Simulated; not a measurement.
Task: Charge is removed step by step from the 5p down level of Yb, starting from [Kr] 4d10 4f14 5s2 5p(up 3, down 3) 6s2. Code: a radial shooting solver on a logarithmic mesh with Libxc functionals. Model: scalar-relativistic Kohn-Sham, PBE, spin-polarised, spherical densities, finite nucleus; Fermi nuclear charge, rms radius 5.3108 fm. At the starting occupation the eigenvalue is -27.428 eV. Estimate the energy to remove one whole electron from this level, the eigenvalue at the end, and how far E(n) bends from a straight line.

Result: Delta-SCF 32.771 eV; final eigenvalue -38.490 eV; the deviation from the straight line is -1.386 eV at 0.5 electron removed, the largest on the grid computed. Slater's transition state (half an electron removed) gives 32.739 eV. Integrating minus the eigenvalue over the occupation (Janak's theorem) gives 32.812 eV. In this scalar-relativistic scheme the density is built from large components alone, so the theorem holds only approximately. The mean slope of the eigenvalue, de/dn, is 11.1 eV per electron.

Time and hardware: 9 timed runs behind this took 0.41 to 0.88 s of wall time each (median 0.42 s), on one thread (processor not recorded).
